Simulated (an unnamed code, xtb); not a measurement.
One start relaxed at several levels (xtb for GFN2-xTB, else the unnamed code in def2-TZVP; the unnamed code runs restricted): C6H12 (intended: SMILES CCC=C(C)C), torsions set: C1-C2-C3-C4 = 60 deg, H7-C1-C2-C3 = -120 deg, C6-C4-C5-H13 = 120 deg.

```xyz
18

C      1.8989     0.2875     1.0131
C      1.0759    -0.9918     0.9034
C     -0.3813    -0.6767     0.6739
C     -0.8571     0.0146    -0.3854
C      0.0463     0.5048    -1.4925
C     -2.3379     0.2838    -0.4611
H      2.6755     0.3135     0.2189
H      1.2342     1.1681     0.8878
H      2.3920     0.3554     2.0048
H      1.1684    -1.5517     1.8586
H      1.4842    -1.6430     0.1025
H     -1.0795    -1.0171     1.4350
H      0.8153     1.2068    -1.1089
H     -0.5509     1.0427    -2.2582
H      0.5742    -0.3481    -1.9654
H     -2.6075     0.8496    -1.3772
H     -2.6563     0.8788     0.4210
H     -2.8945    -0.6773    -0.4706
```
Charge 0, spin multiplicity 1.

Bonds are judged by distance (1.2 times the sum of covalent radii, 1.32 for bridging hydrogen, 1.5 where pieces are held stiffly; atoms across a flat four-ring of two O, N, S or halogen bridges, and doubly bridged s-block atoms, are not joined).

```json
[
 {"level": "GFN2-xTB", "first stationary point": "very flat minimum (lowest mode 13 cm⁻¹; its symmetry is not resolved)", "lowering from it (kcal/mol)": "0.0", "final structure": "same bonds", "point group": "C1", "C–C bonds (Å)": "1.327 to 1.530", "C–H bonds (Å)": "1.083 to 1.093", "lowest mode (cm⁻¹)": "13", "rough cost (core-s, shared machine)": "-"},
 {"level": "PBE-D3(BJ)", "first stationary point": "minimum", "lowering from it (kcal/mol)": "0.0", "final structure": "same bonds", "point group": "C1", "C–C bonds (Å)": "1.345 to 1.536", "C–H bonds (Å)": "1.096 to 1.105", "lowest mode (cm⁻¹)": "46", "rough cost (core-s, shared machine)": "500"}
]
```
